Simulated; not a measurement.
Relaxation of Cu(CO)(SiH3) (CH₃CuOSi) with RKS B3LYP-D4/def2-SVP.

```sh
$ dft run in.yaml --threads 2 --pin off --events-out ev --progress --plain --max-ram 32768MiB --backend cpu
```

```yaml
crystal:
  periodic: [false, false, false]
  atoms:
    - {symbol: Cu, position_ang: [0.038110, 0.171240, 0.964680]}
    - {symbol: C, position_ang: [-0.026760, 0.010650, 2.751980]}
    - {symbol: O, position_ang: [-0.088190, -0.159570, 3.875220]}
    - {symbol: Si, position_ang: [0.018970, 0.014440, -1.370850]}
    - {symbol: H, position_ang: [1.280080, 0.327690, -2.086940]}
    - {symbol: H, position_ang: [-0.907000, 0.907250, -2.110620]}
    - {symbol: H, position_ang: [-0.315210, -1.271700, -2.023480]}
basis:
  gaussian: {orbitals: def2-SVP}
hamiltonian: {xc: {name: B3LYP}, dispersion: d4}
scf: {omitted_lower_state_checks: [starts]}
output: {orbitals: {seedname: orbitals}}
relax: {f_tol: 0.02, max_steps: 100}
```

Run time 15 s (2 threads of AMD EPYC 7R13 on a shared host).

Positions (Å) and forces (eV/Å) at steps 1, 2, 3, 4, 5, 7 of 7:

```xyz
7
step=1 energy=-55641.9664 eV
Cu    0.038    0.171    0.965   -0.015   -0.101   -1.249
C    -0.027    0.011    2.752   -0.039   -0.064    1.767
O    -0.088   -0.160    3.875    0.025    0.059   -0.640
Si    0.019    0.014   -1.371    0.043    0.157   -0.170
H     1.280    0.328   -2.087    0.524    0.145    0.074
H    -0.907    0.907   -2.111   -0.383    0.386    0.068
H    -0.315   -1.272   -2.023   -0.155   -0.582    0.150
7
step=2 energy=-55642.0694 eV
Cu    0.014    0.084    0.896    0.025    0.057   -0.772
C    -0.028    0.005    2.717   -0.032   -0.073    0.900
O    -0.076   -0.119    3.843    0.012    0.035   -0.131
Si    0.024    0.028   -1.436   -0.005   -0.005    0.184
H     1.368    0.367   -2.030   -0.136   -0.053   -0.043
H    -0.965    0.986   -2.054    0.094   -0.117   -0.040
H    -0.337   -1.351   -1.935    0.042    0.157   -0.099
7
step=3 energy=-55642.0534 eV rejected
Cu    0.008    0.062    0.876    0.004    0.011   -0.110
C    -0.031   -0.004    2.743   -0.108   -0.247    3.343
O    -0.070   -0.093    3.898    0.105    0.246   -3.144
Si    0.022    0.023   -1.439    0.002    0.010    0.008
H     1.361    0.368   -2.037   -0.078   -0.031   -0.020
H    -0.958    0.983   -2.062    0.053   -0.068   -0.018
H    -0.333   -1.338   -1.978    0.021    0.079   -0.058
7
step=4 energy=-55642.0986 eV
Cu    0.015    0.088    0.884    0.005    0.008   -0.213
C    -0.029    0.003    2.748   -0.011   -0.022    0.358
O    -0.076   -0.116    3.872    0.006    0.018   -0.083
Si    0.023    0.026   -1.433   -0.002   -0.003    0.044
H     1.357    0.361   -2.043   -0.037   -0.015   -0.027
H    -0.958    0.975   -2.066    0.026   -0.033   -0.026
H    -0.333   -1.337   -1.962    0.013    0.047   -0.053
7
step=5 energy=-55642.1049 eV
Cu    0.002    0.040    0.886    0.000   -0.003   -0.074
C    -0.033   -0.007    2.772   -0.002   -0.005    0.079
O    -0.063   -0.071    3.901    0.002    0.006   -0.010
Si    0.021    0.017   -1.435   -0.001   -0.002    0.020
H     1.353    0.366   -2.038    0.002    0.001   -0.003
H    -0.951    0.977   -2.063   -0.001    0.002   -0.003
H    -0.328   -1.323   -2.021    0.000    0.000   -0.009
7
step=7 energy=-55642.1055 eV
Cu   -0.008    0.007    0.883   -0.001   -0.002    0.001
C    -0.035   -0.015    2.777    0.000   -0.001   -0.002
O    -0.054   -0.039    3.908    0.000    0.002    0.000
Si    0.019    0.012   -1.437    0.000    0.000    0.004
H     1.354    0.371   -2.029    0.001    0.000   -0.001
H    -0.949    0.982   -2.054   -0.001    0.001   -0.001
H    -0.327   -1.318   -2.048    0.000   -0.001   -0.002
```
